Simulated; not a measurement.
A nudged elastic band was laid between two geometries of H2S + H6OSi2 (12 atoms, charge 0, multiplicity 1).

All numbers below come from an electronic-structure code, RKS PBE0-D4/def2-SVP.

```json
{
  "movable images": "7",
  "climbing image": "yes",
  "spring": "5.0 eV/Å²",
  "optimiser": "quadratic models (default)",
  "start path": "through a guess of the saddle point",
  "force threshold": "0.03 eV/Å",
  "iteration limit": "60",
  "end points": "relaxed"
}
```

Image 0:

```xyz
12
Properties=species:S:1:pos:R:3
Si -0.164 -0.559 1.240
O 1.431 -0.791 0.735
H -0.976 -1.802 1.038
H -0.170 -0.267 2.711
Si -1.053 1.264 0.053
H 1.268 -0.952 -1.322
S 0.509 -0.875 -2.444
H 1.939 -1.429 1.247
H 0.045 2.025 -0.615
H -2.076 0.840 -0.945
H -1.712 2.181 1.039
H 0.958 0.363 -2.736
```

Image 8:

```xyz
12
Properties=species:S:1:pos:R:3
Si -0.757 -1.058 0.135
O 1.890 0.532 0.524
H -2.097 -1.680 -0.109
H -0.220 -1.638 1.403
Si -0.882 1.289 0.165
H 1.960 -0.139 -0.175
S 0.638 -1.786 -1.376
H 2.142 0.055 1.323
H -0.102 1.865 -0.969
H -2.322 1.659 -0.050
H -0.464 1.851 1.480
H 0.214 -0.951 -2.350
```

Which bonds break or form, and what moves?

Bonds broken: Si1–O2, H6–S7. Bonds formed: Si1–S7, O2–H6. H2S + H6OSi2 becomes H2O + H6SSi2.

What energy profile does the band end with?

The run converged. The highest image is number 4 of 0 to 8, 99.9 kJ/mol above the first end and 100.5 kJ/mol above the last; the last end lies 0.7 kJ/mol below the first. A vibrational analysis at the climbing image gives one clearly imaginary mode, 204i cm⁻¹: a first-order saddle point. The orbitals stay closed-shell, which can raise the energy where a bond breaks towards radicals; this wasn't checked here.

```
image  path coordinate (Å)  energy (kJ/mol)  Si1–O2 (Å)  H6–S7 (Å)  Si1–S7 (Å)
    0                 0.00              0.0        1.69       1.36        3.76
    1                 0.53              1.2        1.69       1.36        3.54
    2                 1.06             12.6        1.70       1.37        3.22
    3                 1.60             61.2        1.76       1.47        2.82
    4                 2.13             99.9        1.90       1.91        2.57
    5                 3.67             33.1        3.11       2.29        2.19
    6                 5.22             12.8        3.31       2.65        2.16
    7                 6.76              9.5        3.11       2.48        2.18
    8                 8.30             -0.7        3.11       2.43        2.18
```

What is the geometry of the highest image?


```xyz
12
Properties=species:S:1:pos:R:3
Si -0.159 -0.563 0.661
O 1.708 -0.828 0.422
H -0.947 -1.830 0.641
H 0.153 -0.402 2.141
Si -1.223 1.420 0.034
H 1.652 -1.167 -0.563
S 0.235 -1.021 -1.837
H 2.182 -1.390 1.056
H -0.194 2.298 -0.609
H -2.303 1.124 -0.952
H -1.793 2.159 1.207
H 0.689 0.201 -2.201
```

What are the harmonic wavenumbers there?

204i, 91, 136, 151, 317, 342, 390, 394, 432, 459, 512, 545, 626, 727, 741, 854, 900, 925, 938, 1006, 1057, 1304, 2073, 2207, 2217, 2231, 2249, 2537, 2702, 3798 cm⁻¹.

Run time: 5.2 min on 2 threads of Intel(R) Xeon(R) Platinum 8488C (Sapphire Rapids) (shared host), peak memory 0.27 GiB.
